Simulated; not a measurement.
Program: an electronic-structure code.

input.yaml

```yaml
crystal:
  periodic: [false, false, false]
  atoms:
    - { symbol: Zr, position_ang: [0.010618, 0.047779, 0.346693] }
    - { symbol: "N", position_ang: [-0.59122, -0.658748, 2.191872] }
    - { symbol: H, position_ang: [-1.244815, -1.415773, 2.302255] }
    - { symbol: H, position_ang: [-0.278378, -0.375422, 3.102514] }
    - { symbol: O, position_ang: [1.948248, -0.101785, -0.138993] }
    - { symbol: H, position_ang: [2.50465, -0.626554, -0.689899] }
    - { symbol: O, position_ang: [-0.973116, 1.586398, -0.331137] }
    - { symbol: H, position_ang: [-1.605326, 2.17325, -0.70134] }
    - { symbol: F, position_ang: [-0.705053, -1.398261, -0.719042] }
    - { symbol: O, position_ang: [1.223093, 1.607389, 1.654036] }
    - { symbol: Si, position_ang: [2.916308, 1.817564, 1.544736] }
    - { symbol: H, position_ang: [3.62366, 0.613942, 1.993395] }
    - { symbol: H, position_ang: [3.32757, 2.301249, 0.221604] }
    - { symbol: H, position_ang: [3.163032, 2.904113, 2.527692] }
    - { symbol: H, position_ang: [0.741026, 2.27856, 2.117718] }
basis:
  gaussian: { orbitals: def2-SVP }
hamiltonian:
  xc: hf
neb:
  order_check: false
  images: 0
  f_tol: 0.05
  max_iterations: 6
  final_atoms:
    - { symbol: Zr, position_ang: [0.51857017, 0.04092905, 0.2540278] }
    - { symbol: "N", position_ang: [-0.68981667, 0.26351672, 2.42800033] }
    - { symbol: H, position_ang: [-1.50767063, 0.83463239, 2.28907258] }
    - { symbol: H, position_ang: [-0.99035789, -0.64309501, 2.74798688] }
    - { symbol: O, position_ang: [1.39256459, -0.26296583, -1.44360018] }
    - { symbol: H, position_ang: [1.82595336, -0.4912377, -2.24385534] }
    - { symbol: O, position_ang: [-1.04999387, 1.08940483, -0.30805023] }
    - { symbol: H, position_ang: [-1.43347596, 1.4675756, -1.08091581] }
    - { symbol: F, position_ang: [0.21815777, -1.81263175, 0.78613106] }
    - { symbol: O, position_ang: [1.91533699, 1.05679678, 1.23354556] }
    - { symbol: Si, position_ang: [3.19313934, 1.92079581, 1.76545969] }
    - { symbol: H, position_ang: [4.38694137, 1.05803895, 1.93786735] }
    - { symbol: H, position_ang: [3.53607761, 3.01003074, 0.81902986] }
    - { symbol: H, position_ang: [2.88120623, 2.53830619, 3.08105063] }
    - { symbol: H, position_ang: [-0.1363354, 0.68360423, 3.15635384] }
  initial_path:
    images:
      - { positions_ang: [[0.010618, 0.047779, 0.346693], [-0.59122, -0.658748, 2.191872], [-1.244815, -1.415773, 2.302255], [-0.278378, -0.375422, 3.102514], [1.948248, -0.101785, -0.138993], [2.50465, -0.626554, -0.689899], [-0.973116, 1.586398, -0.331137], [-1.605326, 2.17325, -0.70134], [-0.705053, -1.398261, -0.719042], [1.223093, 1.607389, 1.654036], [2.916308, 1.817564, 1.544736], [3.62366, 0.613942, 1.993395], [3.32757, 2.301249, 0.221604], [3.163032, 2.904113, 2.527692], [0.741026, 2.27856, 2.117718]] }
      - { positions_ang: [[0.01034048, 0.05258496, 0.24705627], [-0.44818936, -0.51613851, 2.26972157], [-1.15929482, -1.15887335, 2.47823172], [0.00439026, -0.24475523, 3.09147545], [1.95345609, -0.05085199, -0.28384655], [2.44950016, -0.68052238, -0.7397261], [-0.96806513, 1.63935702, -0.41035554], [-1.68119976, 2.02614417, -0.7496323], [-0.75885636, -1.42430253, -0.74383617], [1.22964861, 1.67759747, 1.44589069], [2.8399855, 1.80021296, 1.60740898], [3.48937932, 0.55243899, 1.93823647], [3.41077325, 2.38391518, 0.49023276], [2.94006781, 2.70875414, 2.6870342], [0.74836093, 1.98814011, 2.09421254]] }
      - { positions_ang: [[0.01006297, 0.05739092, 0.14741955], [-0.30515871, -0.37352902, 2.34757114], [-1.07377465, -0.9019737, 2.65420844], [0.28715852, -0.11408846, 3.08043691], [1.95866418, 8.102e-05, -0.4287001], [2.39435033, -0.73449075, -0.78955319], [-0.96301426, 1.69231605, -0.48957409], [-1.75707352, 1.87903835, -0.79792459], [-0.81265971, -1.45034406, -0.76863035], [1.23620422, 1.74780594, 1.23774538], [2.763663, 1.78286192, 1.67008196], [3.35509865, 0.49093597, 1.88307794], [3.49397651, 2.46658136, 0.75886153], [2.71710363, 2.51339527, 2.8463764], [0.75569586, 1.69772023, 2.07070707]] }
      - { positions_ang: [[0.00978545, 0.06219688, 0.04778282], [-0.16212807, -0.23091954, 2.42542072], [-0.98825447, -0.64507406, 2.83018515], [0.56992677, 0.0165783, 3.06939836], [1.96387228, 0.05101403, -0.57355364], [2.33920049, -0.78845913, -0.83938029], [-0.95796339, 1.74527507, -0.56879263], [-1.83294728, 1.73193252, -0.84621689], [-0.86646307, -1.47638559, -0.79342452], [1.24275982, 1.8180144, 1.02960007], [2.68734049, 1.76551087, 1.73275494], [3.22081797, 0.42943296, 1.82791942], [3.57717976, 2.54924753, 1.02749029], [2.49413944, 2.31803641, 3.0057186], [0.7630308, 1.40730034, 2.04720161]] }
      - { positions_ang: [[0.00950794, 0.06700283, -0.0518539], [-0.01909743, -0.08831005, 2.50327029], [-0.90273429, -0.38817441, 3.00616187], [0.85269503, 0.14724507, 3.05835982], [1.96908037, 0.10194704, -0.71840719], [2.28405066, -0.8424275, -0.88920738], [-0.95291252, 1.79823409, -0.64801118], [-1.90882105, 1.5848267, -0.89450918], [-0.92026642, -1.50242712, -0.8182187], [1.24931543, 1.88822287, 0.82145475], [2.61101799, 1.74815983, 1.79542792], [3.08653729, 0.36792994, 1.77276089], [3.66038301, 2.63191371, 1.29611905], [2.27117526, 2.12267754, 3.1650608], [0.77036573, 1.11688045, 2.02369614]] }
      - { positions_ang: [[0.1367735, 0.06048439, 0.02461652], [-0.18677724, -0.00035336, 2.4844528], [-1.05396838, -0.08247271, 2.82688955], [0.3919318, -0.05033995, 2.98076658], [1.82495142, 0.01071882, -0.89970544], [2.16952633, -0.75463005, -1.22786937], [-0.97718286, 1.62102677, -0.56302094], [-1.78998477, 1.55551392, -0.94111084], [-0.63566038, -1.57997828, -0.41713126], [1.41582082, 1.68036635, 0.92447746], [2.75654833, 1.79131883, 1.78793586], [3.41163831, 0.5404572, 1.8140375], [3.62930666, 2.72644297, 1.17684675], [2.423683, 2.2265847, 3.14405826], [0.54369045, 1.0085614, 2.30686056]] }
      - { positions_ang: [[0.26403905, 0.05396594, 0.10108695], [-0.35445705, 0.08760334, 2.46563531], [-1.20520246, 0.22322899, 2.64761723], [-0.06883143, -0.24792497, 2.90317335], [1.68082248, -0.08050939, -1.08100369], [2.05500201, -0.6668326, -1.56653136], [-1.0014532, 1.44381946, -0.4780307], [-1.6711485, 1.52620115, -0.9877125], [-0.35105433, -1.65752943, -0.01604382], [1.58232621, 1.47250983, 1.02750016], [2.90207866, 1.83447782, 1.7804438], [3.73673933, 0.71298445, 1.85531412], [3.59823031, 2.82097223, 1.05757446], [2.57619074, 2.33049186, 3.12305571], [0.31701517, 0.90024234, 2.59002499]] }
      - { positions_ang: [[0.39130461, 0.0474475, 0.17755737], [-0.52213686, 0.17556003, 2.44681782], [-1.35643655, 0.52893069, 2.4683449], [-0.52959466, -0.44550999, 2.82558011], [1.53669353, -0.17173761, -1.26230194], [1.94047769, -0.57903515, -1.90519335], [-1.02572354, 1.26661214, -0.39304047], [-1.55231223, 1.49688837, -1.03431415], [-0.06644828, -1.73508059, 0.38504362], [1.7488316, 1.2646533, 1.13052286], [3.047609, 1.87763682, 1.77295174], [4.06184035, 0.8855117, 1.89659073], [3.56715396, 2.91550149, 0.93830216], [2.72869849, 2.43439903, 3.10205317], [0.09033988, 0.79192329, 2.87318941]] }
      - { positions_ang: [[0.51857017, 0.04092905, 0.2540278], [-0.68981667, 0.26351672, 2.42800033], [-1.50767063, 0.83463239, 2.28907258], [-0.99035789, -0.64309501, 2.74798688], [1.39256459, -0.26296583, -1.44360018], [1.82595336, -0.4912377, -2.24385534], [-1.04999387, 1.08940483, -0.30805023], [-1.43347596, 1.4675756, -1.08091581], [0.21815777, -1.81263175, 0.78613106], [1.91533699, 1.05679678, 1.23354556], [3.19313934, 1.92079581, 1.76545969], [4.38694137, 1.05803895, 1.93786735], [3.53607761, 3.01003074, 0.81902986], [2.88120623, 2.53830619, 3.08105063], [-0.1363354, 0.68360423, 3.15635384]] }
```

Launched with:

```bash
$ dft run input.yaml --threads 4 --pin off --max-ram 5120MiB --backend cpu --events-out ev --progress --plain --runs-dir out
```

Problem. What happens when this is run?

Solution. The input was rejected before any iteration.

```
Error: 2 input errors — fix all and re-run
  1. invalid value for `neb.images`: must be ≥ 1; got 0
  2. invalid value for `neb.initial_path`: its number of entries is 9 where neb.images is 0 — a listed band holds both endpoints and every movable image in path order, neb.images + 2 = 2 entries, and is never re-spaced: set neb.images to 7, or list 2 entries
```

Run time: the run behind this (15 atoms in its input) lasted 0.05 s of wall time on 4 threads of AMD EPYC 7R43 (Zen 3). The host was shared with other jobs. The program was a development build.
